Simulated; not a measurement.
Input file:

```yaml
crystal:
  periodic: [false, false, false]
  atoms:
    - { symbol: Mo, position_ang: [0.0, 0.0, 0.0] }
    - { symbol: Cl, position_ang: [0.0, 0.0, 2.56] }
    - { symbol: F, position_ang: [1.77, 0.0, 0.0] }
    - { symbol: Cl, position_ang: [0.0, 2.31, 0.0] }
    - { symbol: Cl, position_ang: [-2.31, 0.0, 0.0] }
    - { symbol: Cl, position_ang: [0.0, -2.31, 0.0] }
    - { symbol: F, position_ang: [0.0, 0.0, -1.77] }
    - { symbol: H, position_ang: [0.0, 0.0, 4.23] }
magnetization:
  spin_polarized: true
  initial_magnetization: 1
basis:
  gaussian: { orbitals: def2-SVP }
hamiltonian:
  xc: pbe
relax:
  f_tol: 0.15
  max_steps: 25
  restrain:
    - { distance: [1, 7], at: 1.37, k: 30.0 }
    - { distance: [0, 1], at: 3.51, k: 30.0 }
```

Command:

```bash
$ dft run input.yaml --threads 4 --pin off --max-ram 5120MiB --backend cpu --events-out ev --progress --plain --runs-dir out
```

Hardware: 4 threads of Arm Neoverse V2, with other jobs on the host.

Q: Roughly how long does this run take, and how much memory?

A: 2.6 min, with a peak of 0.43 GiB, for 21 ionic steps.
